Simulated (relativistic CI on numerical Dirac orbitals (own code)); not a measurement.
## Forbidden lines of Fm XCI

Calculated at this level of theory: Dirac-Coulomb-Breit CI, KLI orbitals optimised for each configuration, model QED (radiative potential, 1s self-energy scaled to tabulated hydrogen-like ionisation energies), unscaled Slater integrals (own radial code, finite nucleus).

CI space (outside the closed core 1s2): 2s2 2p6, 2s2 2p5 3s, 2s2 2p5 3p, 2s2 2p5 3d, 2s 2p6 3s, 2s 2p6 3p, 2s2 2p5 4s, 2s 2p6 3d, 2s2 2p5 4p, 2s2 2p5 4d, 2s2 2p5 4f, 2s2 2p4 3s2, 2s2 2p4 3s 3p, 2s2 2p5 5s, 2s2 2p4 3s 3d, 2s2 2p5 5p, 2s2 2p4 3p2, 2s2 2p5 5d, 2s2 2p5 5f, 2s2 2p5 5g, 2s2 2p4 3p 3d, 2s 2p6 4s, 2s 2p5 3s2, 2s2 2p4 3d2, 2s 2p6 4p, 2s 2p6 4d, 2s 2p6 4f, 2s 2p5 3s 3p, 2s 2p5 3s 3d, 2s 2p5 3p2, 2s 2p5 3p 3d, 2s 2p6 5s, 2s 2p6 5p, 2s 2p6 5d, 2s 2p6 5f, 2s 2p6 5g. Levels of other configurations are missing.

```
λ vac (nm)                  Lower                  Upper  Type   A (s⁻¹)        gf  Branching (%)
   0.04147       2s2 2p6 1S_0 [1]   2s 2p6 4d 1D_2 [117]    E2  2.75e+13  3.54e-03            2.7
   0.04254       2s2 2p6 1S_0 [1]  2s2 2p5 4f 3F_2 [109]    E2  2.95e+13  4.01e-03            2.8
   0.04297       2s2 2p6 1S_0 [1]   2s2 2p5 4p 3D_2 [99]    E2  3.86e+12  5.34e-04            2.6
   0.04808       2s2 2p6 1S_0 [1]   2s2 2p5 5f 1D_2 [83]    E2  3.57e+13  6.18e-03            6.5
   0.05098       2s2 2p6 1S_0 [1]    2s 2p6 3d 1D_2 [61]    E2  9.65e+13  1.88e-02           15.8
   0.05174       2s2 2p6 1S_0 [1]    2s 2p6 3d 3D_2 [59]    E2  5.57e+13  1.12e-02            9.3
   0.05274       2s2 2p6 1S_0 [1]  2s2 2p5 3d 3P°_2 [54]    M2  6.49e+11  1.35e-04           11.5
   0.05335       2s2 2p6 1S_0 [1]   2s2 2p5 4f 1D_2 [51]    E2  5.43e+13  1.16e-02            5.5
   0.05410       2s2 2p6 1S_0 [1]   2s2 2p5 3p 3P_1 [34]    M1  1.12e+12  1.47e-04            2.4
   0.05410       2s2 2p6 1S_0 [1]   2s2 2p5 3p 3D_2 [33]    E2  8.56e+12  1.88e-03           17.9
   0.05843       2s2 2p6 1S_0 [1]   2s2 2p5 3p 3D_1 [20]    M1  5.37e+10  8.24e-06            2.6
   0.07066       2s2 2p6 1S_0 [1]  2s2 2p5 3d 1D°_2 [15]    M2  1.59e+12  5.94e-04           61.1
   0.07305       2s2 2p6 1S_0 [1]    2s2 2p5 3p 3P_2 [8]    E2  6.18e+12  2.47e-03           14.0
   0.08116       2s2 2p6 1S_0 [1]    2s2 2p5 3p 3P_1 [5]    M1  8.64e+11  2.56e-04           92.8
   0.08117       2s2 2p6 1S_0 [1]    2s2 2p5 3p 3D_2 [4]    E2  5.65e+12  2.79e-03           98.9
   0.08250       2s2 2p6 1S_0 [1]   2s2 2p5 3s 3P°_2 [2]    M2  7.32e+10  3.74e-05          100.0
   0.14986  2s2 2p5 3d 3F°_4 [14]  2s2 2p5 5g 3H°_6 [90]    E2  6.32e+12  2.77e-02            2.1
   0.20555    2s2 2p5 3p 3P_1 [5]   2s2 2p5 3p 3P_0 [21]    M1  1.74e+12  1.10e-03           31.6
   0.20742  2s2 2p5 3d 3F°_4 [14]  2s2 2p5 3d 3F°_3 [55]    M1  1.12e+12  5.04e-03           39.0
   0.20784    2s2 2p5 3p 3D_3 [6]   2s2 2p5 3p 3D_2 [33]    M1  1.21e+12  3.92e-03            2.5
   0.20786  2s2 2p5 3d 1D°_2 [15]  2s2 2p5 3d 3F°_3 [55]    M1  1.37e+11  6.20e-04            4.8
   0.20791  2s2 2p5 3d 3F°_3 [11]  2s2 2p5 3d 3F°_2 [44]    M1  1.20e+12  3.90e-03            3.8
   0.20797  2s2 2p5 3d 1D°_2 [15]  2s2 2p5 3d 3P°_2 [54]    M1  6.70e+11  2.17e-03           11.8
   0.20806   2s2 2p5 3s 3P°_2 [2]  2s2 2p5 3s 3P°_0 [18]    E2  6.14e+10  3.99e-05            2.9
   0.20835  2s2 2p5 3d 3D°_3 [16]  2s2 2p5 3d 3F°_3 [55]    M1  4.78e+11  2.18e-03           16.7
   0.20846  2s2 2p5 3d 3D°_3 [16]  2s2 2p5 3d 3P°_2 [54]    M1  5.33e+11  1.74e-03            9.4
   0.20854   2s2 2p5 3s 1P°_1 [3]  2s2 2p5 3s 3P°_0 [18]    M1  1.72e+12  1.12e-03           82.1
   0.20858    2s2 2p5 3p 3D_2 [4]   2s2 2p5 3p 3D_1 [20]    M1  1.43e+12  2.80e-03           70.5
   0.20860    2s2 2p5 3p 3P_1 [5]   2s2 2p5 3p 3D_1 [20]    M1  2.85e+11  5.58e-04           14.1
   0.20982  2s2 2p5 3d 1P°_1 [17]  2s2 2p5 3d 3P°_2 [54]    M1  5.07e+11  1.67e-03            9.0
```

Terms are leading LS components. Brackets give the number of a level in order of energy, since labels repeat. The list gives strong lines, with weight on those to low levels, among the lowest 122 of 838 levels, so that lines to higher ones, which can be the strongest, are missing. Levels whose partners in the same complex of configurations lie outside the list can be far off, and so can their lines. Rates are taken at the computed energies, electric ones in the length gauge.

At this charge energies of transitions that change n are usually good to better than 1 %, and those within a shell (Δn = 0) to a few per cent.

LS names give the leading component of a level, which can be under half, so a name can repeat, a term be missing and a line seem to break the LS rules.

Timing: the calculation behind this took 2.3 s of wall time on one thread (processor not recorded).
